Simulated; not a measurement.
`O[B](F)[GeH3]` + `C1=CN1` → `[GeH3][N]1C=C1` + `OBF`  (cleavage of the Ge–B bond)

Gas-phase electronic energies from the program, PBE0-D4/def2-TZVP geometries. CCSD(T)/CBS is the MP2 limit (def2-TZVPP, def2-QZVPP) plus CCSD(T) − MP2 in def2-TZVPP, frozen cores. This one scheme is used for every species. DFT in def2-TZVPP. B3LYP here is the variant with VWN-RPA as its local correlation; programs differ in this. HSE06 is defined as in plane-wave codes. For Ge outer-core shells are correlated without core-valence functions, which leaves a few kJ/mol of doubt a bond. Scalar relativity is left out up to krypton. Each species was taken in one conformer, which may not be the lowest.

`O[B](F)[GeH3]`:

Cartesian coordinates in Å:
```
O -0.151 -0.158 -1.992
B 0.572 -0.255 -0.859
F 1.834 -0.638 -1.006
Ge -0.151 0.151 1.051
H -1.059 0.121 -1.852
H 0.632 1.298 1.709
H -1.635 0.564 0.989
H -0.041 -1.083 1.960
```

`C1=CN1`:

Cartesian coordinates in Å:
```
C -0.419 0.605 0.125
C 0.739 0.091 0.053
N -0.381 -0.893 0.241
H -1.142 1.394 0.221
H 1.813 0.084 0.038
H -0.610 -1.281 -0.678
```

`[GeH3][N]1C=C1`:

Cartesian coordinates in Å:
```
Ge -1.241 -0.554 -0.177
N 0.608 -0.616 0.163
C 1.435 0.491 -0.430
C 1.210 0.598 0.815
H -1.513 -1.394 -1.437
H -1.723 0.902 -0.391
H -1.960 -1.179 1.032
H 1.880 0.739 -1.375
H 1.305 1.013 1.801
```

`OBF`:

Z-matrix (Å, degrees):
```
B
O 1 1.344
F 1 1.332 2 120.3
H 1 1.192 2 120.1 3 -180.0
H 2 0.963 1 113.4 3 -0.0
```

| level | ΔE (kcal/mol) | difference from CCSD(T)/CBS |
| --- | --- | --- |
| LDA (SPW92) | 2.8 | 2.7 |
| PBE-D4 | 1.9 | 1.8 |
| revPBE-D4 | 1.1 | 1.0 |
| BLYP-D4 | -0.9 | -1.0 |
| r2SCAN-D4 | 1.0 | 0.9 |
| B97M-V | 0.5 | 0.4 |
| PBE0-D4 | 1.9 | 1.8 |
| B3LYP-D4 | -0.5 | -0.6 |
| r2SCANh-D4 | 1.1 | 1.0 |
| r2SCAN0-D4 | 1.2 | 1.1 |
| HSE06-D4 | 1.9 | 1.8 |
| BHLYP-D4 | -0.8 | -0.9 |
| CAM-B3LYP-D4 | -0.1 | -0.2 |
| ωB97X-V | 0.8 | 0.7 |
| ωB97M-V | 0.7 | 0.6 |
| PBE-QIDH | 0.5 | 0.4 |
| BLYP | 0.1 | 0.0 |
| r2SCAN | 1.1 | 1.0 |
| PBE0 | 2.4 | 2.3 |
| B3LYP | 0.3 | 0.2 |
| r2SCANh | 1.2 | 1.1 |
| r2SCAN0 | 1.3 | 1.2 |
| HSE06 | 2.3 | 2.2 |
| CAM-B3LYP | 0.3 | 0.2 |
| LC-ωPBE | 2.4 | 2.3 |
| RPA@PBE/def2-TZVPP | -0.2 | -0.3 |
| HF/def2-SVP | -1.5 | -1.6 |
| MP2/def2-SVP | -2.7 | -2.8 |
| CCSD/def2-SVP | -0.7 | -0.8 |
| CCSD(T)/def2-SVP | -1.0 | -1.1 |
| MP2/def2-TZVPP | -2.2 | -2.3 |
| SCS-MP2/def2-TZVPP | -2.3 | -2.4 |
| CCSD/def2-TZVPP | 0.1 | 0.0 |
| CCSD(T)/def2-TZVPP | -0.2 | -0.3 |
| HF/def2-QZVPP | -1.9 | -2.0 |
| MP2/def2-QZVPP | -2.2 | -2.3 |
| SCS-MP2/def2-QZVPP | -2.3 | -2.4 |
| HF/CBS(def2) | -2.0 | -2.1 |
| MP2/CBS(def2) | -2.0 | -2.1 |
| CCSD/CBS(def2) | 0.4 | 0.3 |
| CCSD(T)/CBS | 0.1 | 0 |

Largest T1 diagnostic among the species: 0.013.

The D4 term adds −0.8 kcal/mol with B3LYP and −0.4 kcal/mol with PBE0; it sums over pairs of atoms, weighted by their polarisabilities, and B3LYP, whose exchange is more repulsive, gets the larger term. At CCSD(T), def2-SVP lies −1.1 kcal/mol from the extrapolated value and def2-TZVPP −0.3 kcal/mol. Leaving LDA and LC-ωPBE aside and taking each functional with its dispersion term where it has one, the values spread over 2.9 kcal/mol, from BLYP-D4 to PBE0-D4.

CCSD(T)/CBS has its own doubt, a few kJ/mol and more with outer-core shells, so smaller differences from it don't rank the levels.

Wall times of runs on species here (5 to 9 atoms): revPBE-D4/def2-TZVPP single point (4 runs), 0.75 to 2.9 s each; PBE-D4/def2-TZVPP single point (4 runs), 0.9 to 3.4 s each; B3LYP-D4/def2-TZVPP single point (4 runs), 1.1 to 5.5 s each; r2SCAN-D4/def2-TZVPP single point (4 runs), 1.8 to 7 s each; PBE0-D4/def2-TZVP relaxation (4 runs), 6 to 32 s each; PBE0-D4/def2-TZVP vibrational analysis (4 runs), 23 s to 2.4 min each. They ran on 2 threads of Arm Neoverse V1 or Arm Neoverse V2 (where recorded). Some hosts were shared with other jobs. The program was a development build.
